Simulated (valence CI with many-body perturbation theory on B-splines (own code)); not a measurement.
## E1 line list for Ac⁸³⁺

Level of theory: relativistic CI+MBPT: four valence electrons over a frozen Dirac-Fock core [He], radial functions for each j: 11 s, 11 p, 10 d, 8 f, 5 g, 2 h, with the one-electron correlation potential Σ1 (screened to all orders), the two-electron term Σ2, the three-electron term Σ3, Breit, model QED; selected single and double excitations, second order for the rest, scaled by the run's own slope (own B-spline code, finite nucleus).

The last digits are not significant, and no measured levels were compared; by estimate large intervals hold to a few tenths of a per cent, small ones and those within an open d or f shell to about a per cent. Among the levels kept, up to 1000 cm⁻¹ of a level comes from second order outside the variational space, and about a tenth of that is noise between levels of different J, which matters for small intervals.

Lines 101 to 150 of 561 in falling wavelength, among levels below 23661 eV, chosen from the strongest by gf and those to the six lowest levels. Wavelengths and rates use the calculated energies. Electric multipoles are in the length gauge, E1 and E2 with the static RPA response of the core. Weak lines are less certain than strong ones. Lines between different terms over intervals too small for the method are left out, as are lines whose strength nearly cancels.

Levels are named by their leading jj configuration (3d3/2^4 stands for four electrons in 3d with j = 3/2), which in mixed levels can hold well under half, so a name can repeat and another be missing. Letters in brackets count levels of one name in rising energy.

```csv
λ vac (Å),Upper,Lower,A (s⁻¹),S (a.u.) with core polarisation,S without
11.20,(2s^2 2p3/2 3d3/2) J=3,(2s^2 2p3/2 3p1/2) J=2,6.12e+12,2.97e-02,2.97e-02
11.19,(2s 2p1/2 2p3/2 3d3/2) J=2 [c],(2s 2p1/2 2p3/2 3p1/2) J=2 [c],1.48e+12,5.11e-03,5.11e-03
11.18,(2s 2p1/2^2 3p3/2) J=1,(2s 2p1/2^2 3s) J=0,6.03e+12,1.25e-02,1.25e-02
11.18,(2p1/2^2 2p3/2 3d3/2) J=3,(2p1/2^2 2p3/2 3p1/2) J=2,6.23e+12,3.01e-02,3.01e-02
11.17,(2s 2p1/2 2p3/2 3p3/2) J=1 [a],(2s 2p1/2 2p3/2 3s) J=1 [a],7.10e+12,1.47e-02,1.47e-02
11.17,(2s 2p1/2^2 3d3/2) J=2,(2s 2p1/2^2 3p1/2) J=1,6.15e+12,2.12e-02,2.12e-02
11.17,(2s 2p1/2 2p3/2 3d3/2) J=2 [c],(2s 2p1/2 2p3/2 3p1/2) J=1 [b],4.49e+12,1.54e-02,1.54e-02
11.16,(2s 2p1/2 2p3/2 3d3/2) J=3 [c],(2s 2p1/2 2p3/2 3p1/2) J=2 [c],6.19e+12,2.97e-02,2.97e-02
11.15,(2s 2p1/2 2p3/2 3d3/2) J=3 [a],(2s 2p1/2 2p3/2 3p1/2) J=2 [a],5.58e+12,2.67e-02,2.67e-02
11.14,(2s 2p1/2 2p3/2 3d3/2) J=2 [a],(2s 2p1/2 2p3/2 3p1/2) J=1 [a],3.09e+12,1.06e-02,1.06e-02
11.14,(2s^2 2p1/2 3d3/2) J=2,(2s^2 2p1/2 3p1/2) J=1,6.21e+12,2.12e-02,2.12e-02
11.14,(2s^2 2p3/2 3d3/2) J=1,(2s^2 2p3/2 3p1/2) J=2,1.08e+12,2.21e-03,2.21e-03
11.14,(2p1/2^2 2p3/2 3p3/2) J=1,(2p1/2^2 2p3/2 3s) J=1,7.04e+12,1.44e-02,1.44e-02
11.13,(2s^2 2p3/2 3d3/2) J=1,(2s^2 2p3/2 3p1/2) J=1,5.11e+12,1.04e-02,1.04e-02
11.12,(2p1/2^2 2p3/2 3d3/2) J=1,(2p1/2^2 2p3/2 3p1/2) J=2,1.11e+12,2.25e-03,2.25e-03
11.12,(2p1/2^2 2p3/2 3d3/2) J=1,(2p1/2^2 2p3/2 3p1/2) J=1,5.24e+12,1.07e-02,1.07e-02
11.11,(2s 2p1/2 2p3/2 3d3/2) J=4,(2s 2p1/2 2p3/2 3p1/2) J=3,6.22e+12,3.79e-02,3.79e-02
11.10,(2s 2p1/2 2p3/2 3p3/2) J=2 [b],(2s 2p1/2 2p3/2 3s) J=2 [b],5.55e+12,1.87e-02,1.87e-02
11.09,(2s 2p1/2 2p3/2 3d3/2) J=1 [a],(2s 2p1/2 2p3/2 3p1/2) J=1 [a],5.31e+12,1.07e-02,1.07e-02
11.07,(2s 2p1/2 2p3/2 3p3/2) J=2 [c],(2s 2p1/2 2p3/2 3s) J=2 [c],1.11e+12,3.72e-03,3.72e-03
11.07,(2s^2 2p3/2 3p3/2) J=1,(2s^2 2p3/2 3s) J=1,7.70e+12,1.55e-02,1.55e-02
11.07,(2s 2p1/2 2p3/2 3d3/2) J=1 [c],(2s 2p1/2 2p3/2 3p1/2) J=1 [b],1.55e+12,3.12e-03,3.12e-03
11.06,(2s 2p1/2 2p3/2 3d3/2) J=1 [c],(2s 2p1/2 2p3/2 3p1/2) J=0,4.22e+12,8.46e-03,8.46e-03
11.06,(2s 2p1/2 2p3/2 3p3/2) J=2 [c],(2s 2p1/2 2p3/2 3s) J=1 [c],7.92e+12,2.64e-02,2.64e-02
11.05,(2s^2 2p3/2 3d3/2) J=0,(2s^2 2p3/2 3p1/2) J=1,6.33e+12,4.21e-03,4.21e-03
11.05,(2s 2p1/2 2p3/2 3p3/2) J=3 [c],(2s 2p1/2 2p3/2 3s) J=2 [c],7.95e+12,3.70e-02,3.70e-02
11.04,(2s 2p1/2 2p3/2 3d3/2) J=0 [a],(2s 2p1/2 2p3/2 3p1/2) J=1 [a],6.55e+12,4.35e-03,4.35e-03
11.04,(2p1/2^2 2p3/2 3d3/2) J=0,(2p1/2^2 2p3/2 3p1/2) J=1,6.50e+12,4.31e-03,4.31e-03
11.02,(2s 2p1/2 2p3/2 3d3/2) J=3 [b],(2s 2p1/2 2p3/2 3p1/2) J=3,3.09e+12,1.43e-02,1.43e-02
11.02,(2p1/2^2 2p3/2 3p3/2) J=1,(2p1/2^2 2p3/2 3s) J=2,1.52e+12,3.01e-03,3.01e-03
11.01,(2p1/2^2 2p3/2 3p3/2) J=3,(2p1/2^2 2p3/2 3s) J=2,8.49e+12,3.92e-02,3.92e-02
10.99,(2s 2p1/2 2p3/2 3p3/2) J=4,(2s 2p1/2 2p3/2 3s) J=3,8.23e+12,4.86e-02,4.86e-02
10.99,(2s 2p1/2 2p3/2 3p3/2) J=2 [a],(2s 2p1/2 2p3/2 3s) J=1 [a],4.10e+12,1.34e-02,1.34e-02
10.96,(2s^2 2p3/2 3p3/2) J=3,(2s^2 2p3/2 3s) J=2,9.66e+12,4.40e-02,4.40e-02
10.96,(2s 2p1/2 2p3/2 3p3/2) J=3 [b],(2s 2p1/2 2p3/2 3s) J=2 [b],3.59e+12,1.63e-02,1.63e-02
10.95,(2s^2 2p3/2 3p3/2) J=1,(2s^2 2p3/2 3s) J=2,1.66e+12,3.23e-03,3.23e-03
10.94,(2s 2p1/2 2p3/2 3p3/2) J=3 [a],(2s 2p1/2 2p3/2 3s) J=2 [a],9.57e+12,4.33e-02,4.33e-02
10.93,(2s 2p1/2 2p3/2 3d3/2) J=2 [b],(2s 2p1/2 2p3/2 3p1/2) J=3,1.60e+12,5.14e-03,5.14e-03
10.90,(2s 2p1/2 2p3/2 3p3/2) J=1 [b],(2s 2p1/2 2p3/2 3s) J=2 [b],7.80e+12,1.50e-02,1.50e-02
10.89,(2s 2p1/2 2p3/2 3d3/2) J=2 [d],(2s 2p1/2 2p3/2 3p1/2) J=2 [c],1.67e+12,5.32e-03,5.32e-03
10.88,(2s 2p1/2 2p3/2 3d3/2) J=1 [d],(2s 2p1/2 2p3/2 3p1/2) J=2 [c],1.11e+12,2.11e-03,2.11e-03
10.87,(2s 2p1/2 2p3/2 3d3/2) J=2 [d],(2s 2p1/2 2p3/2 3p1/2) J=1 [b],6.90e+11,2.19e-03,2.19e-03
10.87,(2s 2p1/2 2p3/2 3d3/2) J=1 [d],(2s 2p1/2 2p3/2 3p1/2) J=1 [b],1.76e+12,3.34e-03,3.34e-03
10.86,(2s^2 2p1/2 3d3/2) J=1,(2s^2 2p1/2 3p1/2) J=1,2.39e+12,4.53e-03,4.53e-03
10.83,(2s 2p1/2 2p3/2 3p3/2) J=2 [d],(2s 2p1/2 2p3/2 3s) J=2 [c],3.84e+12,1.21e-02,1.21e-02
10.81,(2s^2 2p1/2 3p3/2) J=2,(2s^2 2p1/2 3s) J=1,1.00e+13,3.12e-02,3.12e-02
10.81,(2s 2p1/2 2p3/2 3p3/2) J=1 [a],(2s 2p1/2 2p3/2 3s) J=2 [a],1.79e+12,3.34e-03,3.35e-03
10.80,(2s^2 2p1/2 3p3/2) J=1,(2s^2 2p1/2 3s) J=1,3.47e+12,6.48e-03,6.48e-03
10.80,(2s 2p1/2 2p3/2 3p3/2) J=1 [c],(2s 2p1/2 2p3/2 3s) J=1 [c],4.25e+12,7.92e-03,7.92e-03
10.79,(2s 2p1/2 2p3/2 3p3/2) J=0 [a],(2s 2p1/2 2p3/2 3s) J=1 [a],8.74e+12,5.42e-03,5.42e-03
```

Run time: the run behind this took 88 s of wall time on one thread of Arm Neoverse V2. The host was shared with other jobs, which can slow a run.
